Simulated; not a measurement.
These are the eigenvalues of the occupied orbitals of an atom or ion with whole-number occupations (Ry). Method: Dirac Kohn-Sham, SOGGA, spin-unpolarised, spherical densities, finite nucleus; Fermi nuclear charge, rms radius of each element as measured or else 0.836 A^(1/3) + 0.57 fm; computed with a radial shooting solver on a logarithmic mesh with Libxc functionals.

1s1/2: -8500.537
2s1/2: -1590.573
2p1/2: -1535.675
2p3/2: -1254.564
3s1/2: -404.0993
3p1/2: -378.7382
3p3/2: -313.9773
3d3/2: -273.1312
3d5/2: -259.9827
4s1/2: -105.5001
4p1/2: -94.00096
4p3/2: -77.10936
4d3/2: -58.61013
4d5/2: -55.50143
4f5/2: -31.18784
4f7/2: -30.37783
5s1/2: -26.09044
5p1/2: -21.60901
5p3/2: -17.59475
5d3/2: -10.98101
5d5/2: -10.37993
6s1/2: -6.64210
6p1/2: -5.26386
6p3/2: -4.49194
5f5/2: -3.45871
5f7/2: -3.38226
6f5/2: -1.30067
6f7/2: -1.29158

Which element is it, and in what charge state? The configuration may be excited. Open shells, if any, are shared by 2j + 1.

Answer. Z = 92, uranium, charge +4: U4+ in [Xe] 4f14 5d10 5f2 6s1 6p6 6f1. The list shows which subshells hold electrons but not how many an open one holds; the 1s level, -4250.3 hartree, gives Z - s = 92.2 by -(Z - s)^2/2, which with screening and relativity narrows Z to a few neighbours, and the depths of the outer levels then fix element, charge and occupations together.

Cost: the calculation behind this took 0.17 s on one thread (processor not recorded).
